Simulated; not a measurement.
A set of 12 reactions (ligand exchange), with CCSD(T)/CBS values in kJ/mol:

```tsv
reaction	ΔE
`[BH2][Sb]([CH3])[CH3]` + `OC[SiH2]Br` → `BOC[SiH2]Br` + `[CH3][SbH][CH3]`	-141.7
`C=[N][GeH2][CH3]` + CH₃NH₂ → `C[NH][GeH2][CH3]` + `C=N`	1.7
`OC[BH][AlH][SH]` + `CNC` → `C[N](C)[AlH][SH]` + `BCO`	-115.7
`N=CB(F)S` + CH₃OH → `COB(F)S` + `C=N`	-125.2
`[F][Al]([F])[O]CC(F)(F)F` + NH₃ → `[NH2][Al]([F])[F]` + `OCC(F)(F)F`	51.0
`B/N=C(/F)S` + `NB(O)Cl` → `BOB(N)Cl` + `N=C(F)S`	-9.2
`C[S][Ge][NH2]` + CH₃OH → `C[O][Ge][S]C` + NH₃	-18.9
`O[SiH2][SiH2][SiH2]F` + `[SiH3][SeH]` → `O[SiH2][Se][SiH3]` + `F[SiH2][SiH3]`	-76.4
`BI` + `CBNC` → `BN(C)BC` + HI	-27.2
`CC[O][SbH][CH3]` + CH₃SH → `C[S][SbH][CH3]` + `CCO`	-40.5
`OC(=S)N[SiH3]` + `CS[Si]O` → `CS[Si]O[SiH3]` + `NC(O)=S`	-35.6
`B/N=C(/F)S` + `N[SiH3]` → `BN[SiH3]` + `N=C(F)S`	-30.1
```

Isolated molecules relaxed with PBE0-D4/def2-TZVP; ΔE leaves out vibrations. CCSD(T)/CBS adds triple-zeta CCSD(T) − MP2 to the extrapolated MP2 energy (def2 sets, frozen cores). This one scheme is used for every species. Double bonds are as drawn, so ΔE can hold a change between cis and trans. Functionals use def2-TZVPP. B3LYP here is the variant with VWN-RPA as its local correlation; programs differ in this. Elements past krypton have def2 core potentials. For Br, Ge, I, Sb, Se outer-core shells are correlated without core-valence functions, which leaves a few kJ/mol of doubt a bond. Scalar relativity is left out up to krypton. One conformer a species, not always the lowest. Close contacts that the SMILES don't draw, and that count in the energies: B···O 1.69 Å in `OC[BH][AlH][SH]`; O···B 1.68 Å in `BCO`; F···Al 2.03 Å in `[F][Al]([F])[O]CC(F)(F)F`.

Task: Give the mean, mean absolute and largest difference (level minus CCSD(T)/CBS, kJ/mol) for: PBE-D4, r2SCAN-D4, PBE0-D4, B3LYP-D4, ωB97X-V, ωB97M-V, B2PLYP, PBE, B3LYP, MP2/def2-TZVPP, SCS-MP2/def2-TZVPP, CCSD/def2-TZVPP, CCSD(T)/def2-TZVPP, SCS-MP2/def2-QZVPP. (An estimate is asked.)

Result: The calculation gave: 
```tsv
level	mean	mean absolute	largest
PBE-D4	5.7	8.3	17.9
r2SCAN-D4	2.0	3.9	10.9
PBE0-D4	3.4	5.6	12.8
B3LYP-D4	-0.3	5.3	10.9
ωB97X-V	0.2	3.2	-6.9
ωB97M-V	-0.6	2.6	-8.7
B2PLYP	-1.0	4.4	-8.6
PBE	6.0	9.3	18.8
B3LYP	0.2	6.1	12.1
MP2/def2-TZVPP	-1.5	2.8	-9.1
SCS-MP2/def2-TZVPP	-2.5	3.1	-9.5
CCSD/def2-TZVPP	-1.6	2.9	-5.1
CCSD(T)/def2-TZVPP	-0.7	1.9	-3.8
SCS-MP2/def2-QZVPP	-2.1	2.8	-9.2
```

The largest T1 diagnostic in the set is 0.016, for `NC(O)=S` (customary mark 0.02).

CCSD(T)/CBS is a level of theory with its own doubt, and the functionals carry their triple-zeta basis error, so these figures describe this set and don't rank the functionals.

Wall times of runs on species here (2 to 14 atoms): PBE-D4/def2-TZVPP single point (43 runs), 0.4 to 14 s each on 2 to 4 threads, plus one NVIDIA H100 GPU for 3 of the runs; B97M-V/def2-TZVPP single point (31 runs), 0.9 to 14 s each on 2 to 4 threads, plus one NVIDIA H100 GPU for 2 of the runs; MP2/def2-QZVPP single point (33 runs), 4.9 to 32 s each on 2 to 4 threads, plus one NVIDIA H100 GPU for 3 of the runs; PBE0-D4/def2-TZVP vibrational analysis (29 runs), 3.6 s to 3.3 min each on 2 to 4 threads. They ran on various AMD EPYC, Arm Neoverse and Intel Xeon processors (where recorded). Some hosts and some GPUs were shared, so the times are rough. The program was a development build.
